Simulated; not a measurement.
`O=[C]([SiH3])[SnH3]` + `C[SiH](C)O[SiH3]` → `C[SiH](C)[SnH3]` + `O=C([SiH3])O[SiH3]`  (redistribution)

Gas-phase electronic energies from the program, PBE0-D4/def2-TZVP geometries. CCSD(T)/CBS is the MP2 limit (def2-TZVPP, def2-QZVPP) plus CCSD(T) − MP2 in def2-TZVPP, frozen cores. def2 core potentials past Kr. For Sn outer-core shells are correlated without core-valence functions, which leaves a few kJ/mol of doubt a bond. One conformer a species, not always the lowest.

| species | CCSD(T)/CBS(def2) energy (Eh) |
| --- | --- |
| `O=[C]([SiH3])[SnH3]` | -619.86812 |
| `C[SiH](C)O[SiH3]` | -735.56952 |
| `C[SiH](C)[SnH3]` | -585.23644 |
| `O=C([SiH3])O[SiH3]` | -770.18754 |

Problem. Work out ΔE.

Solution. ΔE = (-585.23644) + (-770.18754) − (-619.86812) − (-735.56952) = 0.01366 Eh = +35.9 kJ/mol.

Largest T1 diagnostic among the species: 0.016.

In def2-TZVPP, CCSD(T) changes the Hartree–Fock value by −10.8 kJ/mol (the triples alone add −2.9 kJ/mol) and MP2 changes it by −12.1 kJ/mol.

Wall times of runs on species here: CCSD(T)/def2-TZVPP single point (4 runs), 3.4 s to 2.7 min each. They ran on 2 to 4 threads of various AMD EPYC, Arm Neoverse and Intel Xeon processors, plus one NVIDIA H100 GPU for 2 of the runs. Shared hosts and GPUs; development build.
